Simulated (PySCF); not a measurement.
## Property card for `C[Si+](C)C`

C₃H₉Si (charge +1).
Bonds: C1–Si2, Si2–C3, Si2–C4. Hydrogens: H5, H6, H7 on C1; H8, H9, H10 on C3; H11, H12, H13 on C4.

**PBE0-D3(BJ)/def2-SVP geometry optimisation, gas phase (PySCF)**

```
Rotational constants A, B, C : 5.726, 5.545, 2.973 GHz
```

**wB97X-D/def2-SVPD ground state, ΔSCF and vertical TDDFT (core frozen in the response) (PySCF)**

```
HOMO energy                                                       : -16.59 eV
LUMO energy                                                       : -5.64 eV
HOMO–LUMO gap                                                     : 10.95 eV
Lowest singlet excitation                                         : 5.74 eV (216 nm, f = 0.000 summed over 2 states within 0.01 eV)
Lowest triplet excitation (Tamm–Dancoff)                          : 5.31 eV
Static isotropic polarisability                                   : 55.4 au
Vertical ionisation energy                                        : 16.97 eV
Vertical electron affinity                                        : 5.50 eV
Electronic spatial extent ⟨r²⟩ about the centre of nuclear charge : 463 bohr²
```

**B97-2/pcSseg-2 ground state and GIAO shieldings, non-relativistic (PySCF)**

```
13C chemical shifts (computed TMS as zero) by class         : 12.5 (C1/C3/C4) ppm
1H chemical shifts (computed TMS as zero) by class          : 2.01 (H5/H6/H7/H8/H9/H10/H11/H12/H13) ppm
Isotropic shieldings of nuclei other than C and H, by class : -28 (Si2) ppm
```

Monoisotopic mass of the ion (most abundant isotopes, electron mass counted): 73.0468 u.

The rotational constants make it an asymmetric top with κ = (2B − A − C)/(A − C) = 0.87, nearer the oblate limit (+1). The largest Löwdin shares of the HOMO are 0.33 on C4, 0.21 on Si2, 0.13 on C1 and 0.11 on C3. In wavenumbers S1 is 46300 cm⁻¹ (1 eV = 8065.54 cm⁻¹). The polarisability is 8.21 Å³ as a volume (1 au = 0.148185 Å³), or 1.38 au for each of the 40 electrons. The vertical singlet–triplet gap S1 − T1 is 0.43 eV (TDDFT singlet less Tamm–Dancoff triplet). S1 lies 5.21 eV below the HOMO–LUMO gap.

 NMR classes are plain means over equivalent atoms (diastereotopic ones count apart unless rotation or inversion swaps them), as if these changed places fast; in this geometry the members of some classes differ.

For the geometry optimisation (PBE0-D3(BJ)/def2-SVP), the run took 27 s on Arm Neoverse N1, one thread, no GPU (shared host).
